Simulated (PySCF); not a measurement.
A species of formula C4H5FO2 has this rotational fingerprint, computed with PBE0/def2-SVPD in PySCF (dipole) on a GFN2-xTB geometry, gas phase:

```
Rotational constants : A = 4642, B = 2052, C = 1436 MHz
Dipole components    : |μa| = 1.47 D, |μb| = 0.69 D, |μc| = 0.00 D
Inertial defect      : -3.18 u·Å²
κ                    : -0.62
```

**Question.** Which candidate fits, each taken in the one conformer that was computed?
A. `[CH3:1][C:2](=[O:3])[O:4]/[CH:5]=[CH:6]\[F:7]` with C1–C2–O4–C5 180°, C2–O4–C5–C6 180°
B. `[O:1]=[C:2]1[CH2:3][O:4][CH2:5][C@@H:6]1[F:7]` with O1–C2–C3–O4 171°, C2–C3–O4–C5 29°, C3–O4–C5–C6 -36°, O4–C5–C6–F7 148°
C. `[CH3:1][O:2][C:3](=[O:4])/[CH:5]=[CH:6]\[F:7]` with C1–O2–C3–O4 0°, O2–C3–C5–C6 0°
D. `[O:1]=[C:2]1[CH2:3][CH2:4][O:5][C@@H:6]1[F:7]` with O1–C2–C3–C4 -176°, C2–C3–C4–O5 -22°, C3–C4–O5–C6 34°, C4–O5–C6–F7 84°

**Answer.** C. It is COC(=O)/C=C\F, an asymmetric top. The candidates at the same level (rigid rotor, commonest isotopes):

```
         SMILES  A (MHz)  B (MHz)  C (MHz)  μa (D)  μb (D)  μc (D)  Δ (u·Å²)  point group                        rotor
O=C1COC[C@@H]1F     3616     3081     1781    1.98    1.18    0.39    -19.99           C1               asymmetric top
O=C1CCO[C@@H]1F     3653     3119     1995    1.59    2.74    0.03    -47.02           C1               asymmetric top
  CC(=O)O/C=C\F     6892     1390     1165    0.13    0.65    0.00     -3.12           Cs  near-prolate asymmetric top
  COC(=O)/C=C\F     4642     2052     1436    1.47    0.69    0.00     -3.18            –               asymmetric top
```

`CC(=O)O/C=C\F` has A 48 % too high; `O=C1CCO[C@@H]1F` has B 52 % too high; `O=C1COC[C@@H]1F` has B 50 % too high. No structure here is proved a minimum.

Timing: 4 timed runs behind this (TDDFT PBE0/def2-SVPD; inputs of 12 atoms) needed 23 to 30 s of wall time each, on one thread of Arm Neoverse V2 or Intel Xeon Platinum 8488C (where recorded). Some hosts were shared, so the times are rough.
